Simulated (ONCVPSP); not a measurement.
**How hard is this Bk (Z = 97) ONCV potential?**

ONCVPSP 4.0.1 input, shortened (lines: element, Z, core and valence counts, functional; n l f; lmax; l rc ep ncon nbas qcut; lloc lpopt rc5 dvloc0; l nproj debl; icmod fcfact rcfact), PBEsol, scalar-relativistic:

```
  Bk 97.00   13    4  -116133      upf
    1    0    2.00
    2    0    2.00
    2    1    6.00
    3    0    2.00
    3    1    6.00
    3    2   10.00
    4    0    2.00
    4    1    6.00
    4    2   10.00
    4    3   14.00
    5    0    2.00
    5    1    6.00
    5    2   10.00
    5    3    9.00
    6    0    2.00
    6    1    6.00
    7    0    1.50
    3
    0    2.40    0.00    4    8    5.30
    1    2.80    0.00    5    8    3.90
    2    2.80    0.31    4    9    3.20
    3    1.50    0.00    3    8   10.50
    4    5    1.15    3.00
    0    2    2.40
    1    3    2.90
    2    1    0.60
    3    2    2.90
    1    0.75    0.00
```

In the d channel the program set the typed energies aside and used 0.050 Ha.

For each optimised wave give the share of its norm inside rc, the residual kinetic energy above qcut (Ha) and the cutoffs (Ha) for errors of 10, 1, 0.1 and 0.01 mHa per electron.

```json
{"wave": "6s", "norm inside rc": "0.982", "residual KE": "1.2e-06", "10 mHa": "5.1", "1 mHa": "8.8", "0.1 mHa": "10.9", "0.01 mHa": "12.7"}
{"wave": "7s", "norm inside rc": "0.115", "residual KE": "3.8e-06", "10 mHa": "2.9", "1 mHa": "8.7", "0.1 mHa": "11.2", "0.01 mHa": "13.5"}
{"wave": "6p", "norm inside rc": "0.956", "residual KE": "2.1e-05", "10 mHa": "4.5", "1 mHa": "5.7", "0.1 mHa": "7.0", "0.01 mHa": "12.8"}
{"wave": "p projector 2", "norm inside rc": "0.170", "residual KE": "4.0e-04", "10 mHa": "4.8", "1 mHa": "5.8", "0.1 mHa": "23.1", "0.01 mHa": "31.3"}
{"wave": "p projector 3", "norm inside rc": "0.114", "residual KE": "1.6e-02", "10 mHa": "8.7", "1 mHa": "19.2", "0.1 mHa": "36.8", "0.01 mHa": "42.2"}
{"wave": "d projector 1", "norm inside rc": "0.124", "residual KE": "4.2e-04", "10 mHa": "3.1", "1 mHa": "4.7", "0.1 mHa": "9.2", "0.01 mHa": "35.5"}
{"wave": "5f", "norm inside rc": "0.748", "residual KE": "1.1e-05", "10 mHa": "39.2", "1 mHa": "45.6", "0.1 mHa": "50.6", "0.01 mHa": "56.7"}
{"wave": "f projector 2", "norm inside rc": "0.079", "residual KE": "2.6e-05", "10 mHa": "38.6", "1 mHa": "46.2", "0.1 mHa": "52.0", "0.01 mHa": "69.7"}
```

The occupied waves need 46 Ha and 51 Ha for 1 and 0.1 mHa. Note: ghosts flagged at negative energy: s at -110.2 eV; GHOST(+) flagged for d at 42.4 eV, p at 130.8 eV. A true bound ghost makes a file unfit for plane-wave use.

Cost: the ONCVPSP run behind this took 7.9 s (wall time) on one thread (processor not recorded).
